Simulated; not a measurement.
CH3BO (SMILES B.[C-]#[O+]) moved off its minimum; all values from the program, cores frozen in correlated methods.
(charge 0, multiplicity 1)
```xyz
6

B     -1.25893    -0.07431    -0.31538
H     -1.81727    -0.45241     0.63489
H     -1.75956     1.18009    -0.72008
H     -1.26749    -0.89198    -1.29364
O      1.27468     0.16883     0.34259
C      0.12209    -0.02829     0.24287
```

Forces at MP2/cc-pVTZ (eV/Å):

```json
[
 {"atom": "B1", "Fx": "-2.311", "Fy": "1.124", "Fz": "-1.877"},
 {"atom": "H2", "Fx": "-1.108", "Fy": "-0.472", "Fz": "0.573"},
 {"atom": "H3", "Fx": "1.546", "Fy": "-2.407", "Fz": "1.031"},
 {"atom": "H4", "Fx": "0.272", "Fy": "0.812", "Fz": "1.243"},
 {"atom": "O5", "Fx": "-3.216", "Fy": "-1.031", "Fz": "0.706"},
 {"atom": "C6", "Fx": "4.817", "Fy": "1.974", "Fz": "-1.676"}
]
```

Task: Give the forces (eV/Å), the total energy and the dipole at CCSD(T)/cc-pVTZ.

Result: 
```csv
atom,Fx,Fy,Fz
B1,-2.387,1.056,-1.868
H2,-1.148,-0.491,0.641
H3,1.475,-2.258,0.974
H4,0.270,0.749,1.151
O5,-3.708,-1.118,0.671
C6,5.498,2.062,-1.570
```
Energy -139.7003 hartree, dipole 1.79 D.
